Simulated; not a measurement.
Rn3+, configuration [Hg] 6p3 (the NIST ground configuration). All-electron calculation, Dirac Kohn-Sham, BLYP, spin-unpolarised, spherical densities, finite nucleus; open shells fill j = l - 1/2 first; Fermi nuclear charge, rms radius 5.6915 fm. Program: a radial shooting solver on a logarithmic mesh with Libxc functionals.

Spin-orbit splittings of the eigenvalues, e(l+1/2) - e(l-1/2), with zeta = 2 splitting/(2l+1) and mean radii in bohr:

| shell | occ. | splitting (eV) | zeta (eV) | <r> j=l-1/2 | <r> j=l+1/2 |
|---|---|---|---|---|---|
| 2p | 6 | 2751 | 1834 | 0.05102 | 0.06045 |
| 3p | 6 | 622.2 | 414.8 | 0.1532 | 0.1703 |
| 3d | 10 | 130.3 | 52.12 | 0.1475 | 0.1526 |
| 4p | 6 | 156.4 | 104.3 | 0.3563 | 0.3915 |
| 4d | 10 | 29.15 | 11.66 | 0.3924 | 0.4034 |
| 4f | 14 | 7.044 | 2.013 | 0.4044 | 0.4101 |
| 5p | 6 | 32.80 | 21.87 | 0.8109 | 0.8948 |
| 5d | 10 | 4.462 | 1.785 | 1.053 | 1.086 |
| 6p | 3 | 4.755 | 3.170 | 2.024 | 2.243 |

Time and hardware: the run behind this needed 0.23 s on one thread (processor not recorded).
